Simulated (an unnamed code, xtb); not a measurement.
**Two isomers of C3H3BO**

We compare a, `CC#CB=O`, a singlet, with b, `C#CCB=O`, a singlet. Both are isolated molecules in the gas phase, relaxed with PBE0-D3(BJ)/def2-SVP; the shapes shown needn't be the lowest conformers.

a (Å):

```yaml
atoms:
  - { symbol: C, position_ang: [0.0292, 0.1850, -0.9430] }
  - { symbol: C, position_ang: [-0.3623, -1.1782, 1.3126] }
  - { symbol: C, position_ang: [-0.1497, -0.4382, 0.0885] }
  - { symbol: B, position_ang: [0.2463, 0.9401, -2.1955] }
  - { symbol: O, position_ang: [0.4235, 1.5568, -3.2185] }
  - { symbol: H, position_ang: [-1.3853, -1.0226, 1.6885] }
  - { symbol: H, position_ang: [-0.2173, -2.2566, 1.1453] }
  - { symbol: H, position_ang: [0.3440, -0.8527, 2.0918] }
```

b (Å):

```xyz
8

C    -1.0381    0.1595   -2.4583
C    -0.8107    0.6547   -1.3787
C    -0.5239    1.2356   -0.0747
B     0.4928    0.3964    0.7333
O     1.2818   -0.2357    1.3856
H    -1.2418   -0.2786   -3.4180
H    -1.4464    1.3269    0.5252
H    -0.1174    2.2567   -0.1813
```

Question: Estimate which is lower in electronic energy at CCSD(T)/def2-SVP + ΔMP2/def2-TZVPP, and by roughly how much.

Answer: The CCSD(T)/def2-SVP + ΔMP2/def2-TZVPP calculation puts structure a lower, by 49.5 kJ/mol.

The same difference at several levels:

| level | geometry | E(b) − E(a) (kJ/mol) | departure from the last row (kJ/mol) | job, with rough time for the two |
| --- | --- | --- | --- | --- |
| GFN2-xTB | GFN2-xTB | +43.1 | −6.4 | optimisation |
| HF/STO-3G | GFN2-xTB | +61.3 | +11.8 | single point, 0.3 s |
| r2SCAN-D4/def2-SVP | GFN2-xTB | +65.7 | +16.2 | single point, 4.2 s |
| PBE0-D3(BJ)/def2-SVP | PBE0-D3(BJ)/def2-SVP | +56.2 | +6.7 | optimisation, 30 s |
| HF/def2-SVP | PBE0-D3(BJ)/def2-SVP | +49.4 | −0.1 | part of the CCSD(T) run |
| MP2/def2-SVP | PBE0-D3(BJ)/def2-SVP | +55.2 | +5.7 | part of the CCSD(T) run |
| CCSD(T)/def2-SVP | PBE0-D3(BJ)/def2-SVP | +51.6 | +2.1 | single point |
| CCSD(T)/def2-SVP + ΔMP2/def2-TZVPP | PBE0-D3(BJ)/def2-SVP | +49.5 |  | single point, 24 s |

As drawn, both hold the same kinds of bond in the same numbers. Structure a has 1 methyl group, b 0.

None of the levels shown reverses the order. The largest departure from CCSD(T)/def2-SVP + ΔMP2/def2-TZVPP is that of r2SCAN-D4/def2-SVP, 16.2 kJ/mol. The last row adds to CCSD(T) the change of the MP2 difference between the two basis sets, here −2.1 kJ/mol.

With harmonic frequencies from PBE0-D3(BJ)/def2-SVP (ideal gas, rigid rotor, one conformer each, 298.15 K, 1 atm): the zero-point term adds −2.0 kJ/mol; ΔH is +46.9 and ΔG +43.9 kJ/mol.

The correlated steps freeze 5 core orbitals. Codes used: unnamed code, xtb 6.7.1; the last row on 1 thread of Arm Neoverse V1 on a shared host.

Wall time of the runs with 8 atoms in the input: unnamed code (12 runs), 0.14 to 95 s each. They ran on one thread of Arm Neoverse V1. The machines were shared, so the times are rough. The unnamed code was a development build.
